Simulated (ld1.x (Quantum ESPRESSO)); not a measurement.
# An odd input for ld1.x (Quantum ESPRESSO) 7.5 (americium (Am))

Command:

```bash
ld1.x < Am.in > Am.out
```

Input:

```
&input
   title='Am', zed=95., rel=1, dft='PZ', iswitch=3, dx=0.1,
   config='[Rn] 5f7 6d0 7s2 7p0',
   nld=4, rlderiv=3.95, eminld=-6.0, emaxld=5.0, deld=0.02
 /
 &inputp
   pseudotype=3, lpaw=.true., tm=.true., lloc=-2, rcloc=1.95,
   nlcc=.true., new_core_ps=.true., rcore=1.60,
   which_augfun='GAUSS', rmatch_augfun=1.15,
   file_pseudopw='Am.UPF', file_wfcaegen='ae.wfc', file_wfcncgen='nc.wfc', file_beta='beta', file_chi='chi', file_wfcusgen='us.wfc'
 /
8
6S  1  0   2.00   0.00  1.75  2.00  0.0
7S  2  0   2.00   0.00  1.75  2.00  0.0
6P  2  1   6.00   0.00  2.85  3.30  0.0
7P  3  1   0.00   0.00  2.85  3.30  0.0
6D  3  2   0.00   0.00  3.20  3.65  0.0
6D  3  2   0.00   0.30  3.20  3.65  0.0
5F  4  3   7.00   0.00  1.50  1.75  0.0
5F  4  3   0.00   0.60  1.50  1.75  0.0
 &test
   configts(1)='5f7 6s2 6p6 6d0 7s2 7p0'
 /
```

Output (end):

```
     normalization and overlap integrals

     s(1S/1S) =  1.000000  <r> =   0.0130  <r2> =    0.0002  r(max) =   0.0078
     s(2S/2S) =  1.000000  <r> =   0.0545  <r2> =    0.0035  r(max) =   0.0472
     s(2P/2P) =  1.000000  <r> =   0.0513  <r2> =    0.0032  r(max) =   0.0386
     s(3S/3S) =  1.000000  <r> =   0.1409  <r2> =    0.0227  r(max) =   0.1282
     s(3P/3P) =  1.000000  <r> =   0.1459  <r2> =    0.0247  r(max) =   0.1282
     s(4S/4S) =  0.999998  <r> =   0.3040  <r2> =    0.1042  r(max) =   0.2854
     s(4P/4P) =  1.000001  <r> =   0.3291  <r2> =    0.1229  r(max) =   0.3154
     s(3D/3D) =  1.000000  <r> =   0.1329  <r2> =    0.0206  r(max) =   0.1050
     s(5S/5S) =  1.000003  <r> =   0.6251  <r2> =    0.4367  r(max) =   0.5747
     s(5P/5P) =  0.999998  <r> =   0.7062  <r2> =    0.5596  r(max) =   0.6352
     s(4D/4D) =  1.000001  <r> =   0.3407  <r2> =    0.1335  r(max) =   0.3154
     s(6S/6S) =  0.999999  <r> =   1.3826  <r2> =    2.1377  r(max) =   1.2791
     s(5D/5D) =  1.000001  <r> =   0.8242  <r2> =    0.7716  r(max) =   0.7758
     s(4F/4F) =  1.000000  <r> =   0.3339  <r2> =    0.1300  r(max) =   0.2582
     s(6P/6P) =  1.000001  <r> =   1.7453  <r2> =    3.4431  r(max) =   1.5622
     s(5F/5F) =  1.000000  <r> =   1.3692  <r2> =    2.4322  r(max) =   0.9475
     s(6D/6D) =  1.000000  <r> =   3.6464  <r2> =   16.5361  r(max) =   2.5757
     s(7S/7S) =  1.000000  <r> =   4.0207  <r2> =   18.3552  r(max) =   3.4768
     s(7P/7P) =  1.000000  <r> =   6.2096  <r2> =   44.4345  r(max) =   5.1868

     ------------------------ End of All-electron run ------------------------

     --------------------- Generating PAW atomic setup --------------------

      Generating local potential from pseudized AE potential:
      Matching radius rcloc =   1.9500
      Enforcing V''(0)=0 (lloc=-2)

      Local pseudo, rcloc= 1.908 Estimated cut-off energy=     8.88 Ry

      Computing core charge for nlcc:

       r > 1.73 : true rho core
      Core charge pseudized with two Bessel functions
      Integrated core pseudo-charge :   4.68
      Wfc-us  6P rcutus= 3.477  Estimated cut-off energy=     7.38 Ry

 %%%%%%%%%%%%%%%%%%%%%%%%%%%%%%%%%%%%%%%%%%%%%%%%%%%%%%%%%%%%%%%%%%%%%%%%%%%%%%
     Error in routine compute_chi (1):
     phi_in too large before r_c
 %%%%%%%%%%%%%%%%%%%%%%%%%%%%%%%%%%%%%%%%%%%%%%%%%%%%%%%%%%%%%%%%%%%%%%%%%%%%%%

     stopping ...
```

This input was made by a single change from one that runs to its end. What was changed?

The change: mesh step dx=0.1. The program stops during the generation: "compute_chi: phi_in too large before r_c".

Of two timed runs behind this (1 unconverged or failed), the shorter lasted 0.05 s of wall time and the longer 3 s, on one thread (processor not recorded).
